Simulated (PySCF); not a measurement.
Spectra and structures to be paired. Method used: TDDFT B3LYP/def2-SVPD, vertical, gas phase, core orbitals frozen in the response (PySCF 2.14.0, density-fitted response routines). Geometries: PBE0-D3(BJ)/def2-SVP; one conformer of each isolated species. Triplets are in the Tamm–Dancoff approximation. Relativistic effects are left out although some hold elements past zinc.

A. `FP(F)[P]([SiH3])[GeH3]`
B. `N[C@H]1C=CC=CC1`
C. `O=C=N[Si](Cl)(Cl)Cl`

Lowest singlet levels (six at most, fewer where fewer were computed) with oscillator strengths:

1. 4.35 eV (f 0.049); 5.04 eV (f 0.069); 5.64 eV (f 0.027); 6.00 eV (f 0.017); 6.36 eV (f 0.016); 6.43 eV (f 0.021)
2. 7.05 eV (f 0.000); 7.15 eV (f 0.001 summed over 2 states); 7.27 eV (f 0.004 summed over 2 states); 7.28 eV (f 0.005); 7.78 eV (f 0.013); 7.79 eV (f 0.012); T1 6.46 eV
3. 4.71 eV (f 0.008); 5.29 eV (f 0.108); 5.67 eV (f 0.008); 5.75 eV (f 0.032); 5.89 eV (f 0.018); 6.00 eV (f 0.042)

Question: Match each spectrum to its molecule.

Answer: 1 = B, 2 = C, 3 = A.
- A: S1 at 4.71 eV, HOMO→LUMO (90%), HOMO→LUMO+1 (9%); Löwdin shares by element: HOMO phosphorus 76%, fluorine 12%; LUMO phosphorus 48%, germanium 11%, fluorine 10% or more (atoms not listed hold the other 31%); HOMO -7.11 and LUMO -1.34 eV.
- B: S1 at 4.35 eV, HOMO→LUMO (86%), HOMO-1→LUMO (12%); Löwdin shares by element: HOMO carbon 70% or more (atoms not listed hold the other 29%); LUMO carbon 76% or more (atoms not listed hold the other 24%); HOMO -6.01 and LUMO -1.13 eV.
- C: S1 at 7.05 eV, HOMO-1/HOMO→LUMO+2 (≥41%), HOMO-1/HOMO→LUMO+1 (≥40%); Löwdin shares by element: HOMO (one of a set within 0.03 eV) chlorine 38% or more, nitrogen 30%, oxygen 19%; LUMO chlorine 69%, silicon 23%; HOMO -9.19 and LUMO -0.95 eV.

A slash joins orbitals within 0.01 eV of each other, whose weights are summed (≥ marks a lower bound).

Run times: 3 timed runs behind this (TDDFT B3LYP/def2-SVPD; inputs of 7 to 16 atoms) needed 47 to 68 s of wall time each, on one thread of AMD EPYC (where recorded). Some hosts were shared with other jobs, which can slow a run.
